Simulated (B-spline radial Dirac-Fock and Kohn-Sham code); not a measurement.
Auger decay of the N1 hole in No⁺

System: No⁺, configuration [Rn] 5f14 7s1.

These are calculated numbers from a radial finite-basis atomic code; the model is one-electron (LDA, Dirac) transition rates at Dirac-Fock energies. Kinetic energies are configuration averages from the vacuum level; the two-hole energies are estimated from single-hole states.

```tsv
transition	kinetic energy (eV)	width (meV)	share (%)
N1-N2O4	8.99	1140	7.0
N1-N2O5	25.33	2160	13.3
N1-N3O1	99.87	746	4.6
N1-N2O6	173.4	1150	7.0
N1-N2O7	175.8	1240	7.6
N1-N3O2	188.1	952	5.8
N1-N3O3	299.8	657	4.0
N1-N3O4	430.2	528	3.2
N1-N3O5	447.1	649	4.0
N1-N7O1	947.6	534	3.3
```

Coster-Kronig rates are the weakest part of this model and often come out 1.5 to 2.5 times too large. Channels within a few eV of threshold rest on estimated energies and may be closed in reality. The listed channels hold 60 % of the non-radiative rate. Summed by principal shells, of 16.3 eV in all: NNO 80.9 %, NNP 7.9 %, NNN 7.0 %, NOO 3.4 %, NOP 0.5 %, NNQ 0.2 %.
